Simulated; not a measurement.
Wavefunction ladder for C2H5PSi (`C#C[SiH2]P`)

```xyz
9

C     1.958    1.394   -0.827
C     1.075    0.880   -0.185
Si   -0.273    0.076    0.741
P    -1.666   -0.873   -0.754
H     2.739    1.851   -1.390
H    -1.029    1.106    1.496
H     0.323   -0.890    1.699
H    -0.769   -1.939   -1.031
H    -2.358   -1.605    0.250
```

Total charge 0; spin multiplicity 1. Geometry: relaxed with PBE0-D4/def2-TZVP. It is one conformer, not always the lowest. Frozen core, restricted reference. CBS rows extrapolate triple and quadruple zeta; past MP2 they add the triple-zeta difference.

| basis | HF (Eh) | MP2 corr. |
| --- | --- | --- |
| def2-SVP | -708.00512 | -0.46793 |
| def2-TZVPP | -708.31686 | -0.57982 |
| def2-QZVPP | -708.33873 | -0.62048 |

(1) Estimate the CCSD correlation energy and the (T) correction in each basis where they were run (hartree).

Answers

(1) 
```json
{"basis": "def2-SVP", "CCSD corr.": "-0.51854", "(T)": "-0.01974"}
{"basis": "def2-TZVPP", "CCSD corr.": "-0.62567", "(T)": "-0.03044"}
{"basis": "CBS(def2)", "CCSD corr.": "-0.69646", "(T)": "as TZ"}
```

Wall-clock times of runs on this molecule (9 atoms): PBE0-D4/def2-SVP single point, 1.5 s; PBE0-D4/def2-QZVPP single point, 12 s; MP2/def2-QZVPP single point, 26 s; PBE0-D4/def2-TZVP vibrational analysis, 2.7 min. They ran on 2 threads of Arm Neoverse V1. The hosts were shared, and the program was a development build.
